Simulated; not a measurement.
Task: Coulomb parameter of the 6d shell of the dubnium ion Db+ in the model configuration [Rn] 5f14 6d3 7s1, as a second difference U = [E(n + 1) + E(n - 1) - 2 E(n)] / (1)^2 with all orbitals relaxed. "Bare": the charge of the atom changes with n. "Screened": the 7s shell takes up the change at fixed total charge, which measures U(6d,6d) + U(7s,7s) - 2 U(6d,7s). Method: scalar-relativistic Kohn-Sham, PBE, spin-unpolarised, spherical densities, finite nucleus; Fermi nuclear charge, rms radius 5.96 fm (estimated from 0.836 A^(1/3) + 0.57 fm); computed with a radial shooting solver on a logarithmic mesh with Libxc functionals. Estimate both.

Result: U(bare) = 8.119 eV, U(screened by 7s) = 0.260 eV, against the Slater integral F0(6d,6d) = 10.525 eV with frozen orbitals.

Run times: 5 timed runs behind this needed 0.2 to 0.22 s of wall time each (median 0.21 s), on one thread (processor not recorded).
